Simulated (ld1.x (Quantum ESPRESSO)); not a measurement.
# Which change was made? (Es, ultrasoft)

* Element: einsteinium (Es)
* Generator: ld1.x (Quantum ESPRESSO) 7.5
* Type: ultrasoft
* Functional: LDA (PZ)
* Relativity: scalar-relativistic
* Frozen core: [Xe] 4f14 5d10 6s2
* Valence charge: 19
* Reference configuration: 5f11 6p6 6d0 7s1.5 7p0 (charge +0.5)
* Partial waves: 7s (bound): rcut 2.70, rcutus 3.55 bohr; 7s channel at 3.4 Ry: rcut 2.70, rcutus 3.55 bohr; 6p (bound): rcut 2.25, rcutus 2.80 bohr; 7p (bound, empty): rcut 2.25, rcutus 2.80 bohr; 6d (bound, empty): rcut 2.60, rcutus 2.90 bohr; 6d channel at 0.35 Ry: rcut 2.60, rcutus 2.90 bohr; 5f (bound): rcut 1.45, rcutus 1.65 bohr; 5f channel at 1.05 Ry: rcut 1.45, rcutus 1.65 bohr
* Local potential: all-electron potential smoothed inside 1.90 bohr (lloc = -1)
* Core correction: none
* Augmentation charge: PSQ, inside the norm-conserving radii

Cutoffs, loose and tight: the cutoffs (Ry, on a coarse ladder) from which the occupation-weighted sum of valence levels, in a spherical-Bessel basis at the reference potential, stays within 10 and 1 mRy of its value at 400 Ry. They do not see the model core or the augmentation charge, which bear on the density cutoff. Test errors are all-electron minus pseudo excitation energies from the reference, over the configurations 5f11 6p6 6d0 7s2 7p0; 5f11 6p6 6d0 7s1 7p0; 5f11 6p6 6d0 7s0 7p0; 5f10 6p6 6d0 7s0 7p0; 5f10 6p6 6d0 7s2 7p0; 5f11 6p6 6d1 7s1 7p0; 5f11 6p6 6d0 7s1 7p1 (two spin-polarised tests are not counted in the largest error); variants that change the core or the reference have their own tests. The largest error is taken over the tests solved by every variant that gives reliable tests at all, those not shown here included: 5f11 6p6 6d0 7s0 7p0; 5f11 6p6 6d0 7s1 7p0; 5f11 6p6 6d0 7s2 7p0.

The base gives: outcome: generated, overlap not positive; bound ghosts: not determined (overlap not positive); largest test error (meV): -11.

Problem. After one change the result is: outcome: failed: chargeps: negative rho. Which change was it?
A. local potential all-electron potential smoothed inside 3.10 bohr (lloc = -2)
B. core [Rn] 5f10, valence charge 3; reference 6d1 7s1 7p0; waves now 7s (bound): rcut 2.85, rcutus 3.30 bohr; 7s channel at 3.4 Ry: rcut 2.85, rcutus 3.30 bohr; 7p (bound): rcut 3.35, rcutus 3.50 bohr; 7p channel at -0.05 Ry: rcut 3.35, rcutus 3.50 bohr; 6d (bound): rcut 2.65, rcutus 2.90 bohr; 6d channel at 0.35 Ry: rcut 2.65, rcutus 2.90 bohr; local potential all-electron potential smoothed inside 2.70 bohr (lloc = -1)
C. waves 7s (bound): rcut 2.70, rcutus 4.96 bohr; 7s channel at 3.4 Ry: rcut 2.70, rcutus 4.96 bohr

Solution. C. The others give: local potential all-electron potential smoothed inside 3.10 bohr (lloc = -2) → outcome: generated; cutoff, loose: 70 Ry; cutoff, tight: 110 Ry; bound ghosts: none; largest test error (meV): -11 | core [Rn] 5f10, valence charge 3; reference 6d1 7s1 7p0; waves now 7s (bound): rcut 2.85, rcutus 3.30 bohr; 7s channel at 3.4 Ry: rcut 2.85, rcutus 3.30 bohr; 7p (bound): rcut 3.35, rcutus 3.50 bohr; 7p channel at -0.05 Ry: rcut 3.35, rcutus 3.50 bohr; 6d (bound): rcut 2.65, rcutus 2.90 bohr; 6d channel at 0.35 Ry: rcut 2.65, rcutus 2.90 bohr; local potential all-electron potential smoothed inside 2.70 bohr (lloc = -1) → outcome: generated; cutoff, loose: 10 Ry; cutoff, tight: 12 Ry; bound ghosts: s, p; largest test error (meV): +91. A file whose overlap is not positive is unfit for use, and its test errors describe a broken file.

Cost: 4 timed runs behind this (1 unconverged or failed) lasted 0.75 to 4.4 s of wall time each, on one thread (processor not recorded).
